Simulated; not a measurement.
La III, configuration [Xe] 5d0.5 6d0.5 (fractional occupations, a model configuration). Method: scalar-relativistic Kohn-Sham, PBE, spin-polarised, spherical densities, finite nucleus; open shells are filled with parallel spins first (spin-orbit coupling, left out, can overturn this in heavy ions); Fermi nuclear charge, rms radius 4.855 fm; computed with a radial shooting solver on a logarithmic mesh with Libxc functionals.

Unscreened Slater integrals over Kohn-Sham orbitals (eV). They are taken over the spin-up orbitals. Empty in this configuration: 6s.

\begin{tabular}{lr}
integral & value \\ \hline
F0(6d,6d) & 3.8778 \\
F2(6d,6d) & 2.1477 \\
F4(6d,6d) & 1.4911 \\
F0(6d,5d) & 4.8562 \\
F2(6d,5d) & 1.2733 \\
F4(6d,5d) & 0.59851 \\
G0(6d,5d) & 0.31546 \\
G2(6d,5d) & 0.41193 \\
G4(6d,5d) & 0.34053 \\
F0(6d,5p) & 5.0478 \\
F2(6d,5p) & 0.99763 \\
G1(6d,5p) & 0.62897 \\
G3(6d,5p) & 0.43434 \\
F0(6d,5s) & 5.1089 \\
G2(6d,5s) & 0.50664 \\
F0(6d,6s) & 4.5712 \\
G2(6d,6s) & 0.80169 \\
F0(5d,5d) & 9.8109 \\
F2(5d,5d) & 5.1769 \\
F4(5d,5d) & 3.4487 \\
F0(5d,5p) & 11.238 \\
F2(5d,5p) & 5.4960 \\
G1(5d,5p) & 6.3937 \\
G3(5d,5p) & 3.9773 \\
F0(5d,5s) & 11.643 \\
G2(5d,5s) & 4.0658 \\
F0(5d,6s) & 7.5773 \\
G2(5d,6s) & 2.0732 \\
F0(5p,5p) & 13.777 \\
F2(5p,5p) & 7.4679 \\
F0(5p,5s) & 14.653 \\
G1(5p,5s) & 9.8559 \\
F0(5p,6s) & 8.0838 \\
G1(5p,6s) & 0.71797 \\
F0(5s,5s) & 15.779 \\
F0(5s,6s) & 8.2315 \\
G0(5s,6s) & 0.42004 \\
F0(6s,6s) & 6.6047 \\
\end{tabular}

Derived for the open shells (J is the average intra-shell exchange parameter used in DFT+U). 5d: Racah B = F2/49 - 5 F4/441 = 0.06655 eV, C = 35 F4/441 = 0.2737 eV, C/B = 4.11, F4/F2 = 0.666, J = (F2 + F4)/14 = 0.6161 eV. 6d: Racah B = F2/49 - 5 F4/441 = 0.02692 eV, C = 35 F4/441 = 0.1183 eV, C/B = 4.40, F4/F2 = 0.694, J = (F2 + F4)/14 = 0.2599 eV.

The calculation behind this needed 0.41 s on one thread (processor not recorded).
